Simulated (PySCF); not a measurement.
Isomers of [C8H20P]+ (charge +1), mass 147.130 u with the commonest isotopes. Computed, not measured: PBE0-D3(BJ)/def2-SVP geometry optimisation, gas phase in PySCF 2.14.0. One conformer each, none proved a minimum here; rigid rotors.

Task: Order these by rotational constant A, smallest first.
A. `[CH3:1][CH2:2][P+:3]([CH3:4])([CH2:5][CH3:6])[CH:7]([CH3:8])[CH3:9]` (charge +1) with C1–C2–P3–C4 65°, C2–P3–C5–C6 -62°, C2–P3–C7–C8 -60°
B. `[CH3:1][CH2:2][CH2:3][P@H+:4]([CH3:5])[C:6]([CH3:7])([CH3:8])[CH3:9]` (charge +1) with C1–C2–C3–P4 -60°, C2–C3–P4–C5 -48°
C. `[CH3:1][CH2:2][CH2:3][CH2:4][PH2+:5][C:6]([CH3:7])([CH3:8])[CH3:9]` (charge +1) with C1–C2–C3–C4 174°, C2–C3–C4–P5 59°, C3–C4–P5–C6 167°
D. `[CH3:1][CH2:2][CH2:3][CH2:4][P@@H+:5]([CH3:6])[CH2:7][CH2:8][CH3:9]` (charge +1) with C1–C2–C3–C4 -175°, C2–C3–C4–P5 -59°, C3–C4–P5–C6 -174°, C4–P5–C7–C8 -173°, P5–C7–C8–C9 -60°
E. `[CH3:1][CH2:2][P+:3]([CH2:4][CH3:5])([CH2:6][CH3:7])[CH2:8][CH3:9]` (charge +1) with C1–C2–P3–C4 -179°, C2–P3–C4–C5 179°, C2–P3–C6–C7 61°, C2–P3–C8–C9 -59°

Result: E (1264 MHz), A (1507 MHz), D (1747 MHz), B (2175 MHz), C (2984 MHz).

Task: Order these by radius of gyration √(Σ m r²/M), largest first.
A. `[CH3:1][CH2:2][CH2:3][P@H+:4]([CH3:5])[C:6]([CH3:7])([CH3:8])[CH3:9]` (charge +1) with C1–C2–C3–P4 -60°, C2–C3–P4–C5 -48°
B. `[CH3:1][CH2:2][P+:3]([CH3:4])([CH2:5][CH3:6])[CH:7]([CH3:8])[CH3:9]` (charge +1) with C1–C2–P3–C4 65°, C2–P3–C5–C6 -62°, C2–P3–C7–C8 -60°
C. `[CH3:1][CH2:2][P+:3]([CH2:4][CH3:5])([CH2:6][CH3:7])[CH2:8][CH3:9]` (charge +1) with C1–C2–P3–C4 -179°, C2–P3–C4–C5 179°, C2–P3–C6–C7 61°, C2–P3–C8–C9 -59°
D. `[CH3:1][CH2:2][CH2:3][CH2:4][P@@H+:5]([CH3:6])[CH2:7][CH2:8][CH3:9]` (charge +1) with C1–C2–C3–C4 -175°, C2–C3–C4–P5 -59°, C3–C4–P5–C6 -174°, C4–P5–C7–C8 -173°, P5–C7–C8–C9 -60°
E. `[CH3:1][CH2:2][CH2:3][CH2:4][PH2+:5][C:6]([CH3:7])([CH3:8])[CH3:9]` (charge +1) with C1–C2–C3–C4 174°, C2–C3–C4–P5 59°, C3–C4–P5–C6 167°

Result: E (2.651 Å), D (2.533 Å), A (2.307 Å), C (2.204 Å), B (2.174 Å).

Task: Order these by dipole moment (about the centre of mass), smallest first.
A. `[CH3:1][CH2:2][CH2:3][CH2:4][PH2+:5][C:6]([CH3:7])([CH3:8])[CH3:9]` (charge +1) with C1–C2–C3–C4 174°, C2–C3–C4–P5 59°, C3–C4–P5–C6 167°
B. `[CH3:1][CH2:2][P+:3]([CH2:4][CH3:5])([CH2:6][CH3:7])[CH2:8][CH3:9]` (charge +1) with C1–C2–P3–C4 -179°, C2–P3–C4–C5 179°, C2–P3–C6–C7 61°, C2–P3–C8–C9 -59°
C. `[CH3:1][CH2:2][CH2:3][P@H+:4]([CH3:5])[C:6]([CH3:7])([CH3:8])[CH3:9]` (charge +1) with C1–C2–C3–P4 -60°, C2–C3–P4–C5 -48°
D. `[CH3:1][CH2:2][CH2:3][CH2:4][P@@H+:5]([CH3:6])[CH2:7][CH2:8][CH3:9]` (charge +1) with C1–C2–C3–C4 -175°, C2–C3–C4–P5 -59°, C3–C4–P5–C6 -174°, C4–P5–C7–C8 -173°, P5–C7–C8–C9 -60°

Result: B (0.01 D), C (0.82 D), A (1.95 D), D (3.28 D).

```csv
SMILES,point group,Ia (u·Å²),Ib (u·Å²),Ic (u·Å²),κ,μa (D),μb (D),μc (D)
CCC[P@H+](C)C(C)(C)C,C1,232.32,639.71,693.75,-0.91,0.00,0.82,0.10
CC[P+](C)(CC)C(C)C,C1,335.28,468.82,587.19,-0.33,0.40,0.33,0.63
CCCC[PH2+]C(C)(C)C,C1,169.37,933.91,964.01,-0.99,1.93,0.17,0.19
CC[P+](CC)(CC)CC,near D2d,399.76,403.04,626.10,0.96,0.01,0.01,0.00
CCCC[P@@H+](C)CCC,C1,289.23,713.77,884.37,-0.77,2.20,2.44,0.05
```

Run times: 5 timed runs behind this (PBE0-D3(BJ)/def2-SVP geometry optimisation; inputs of 29 atoms) took 2.2 to 6.5 min of wall time each (median 3.4 min), on one thread of various AMD EPYC and Arm Neoverse processors. The hosts were shared, so the times are rough.
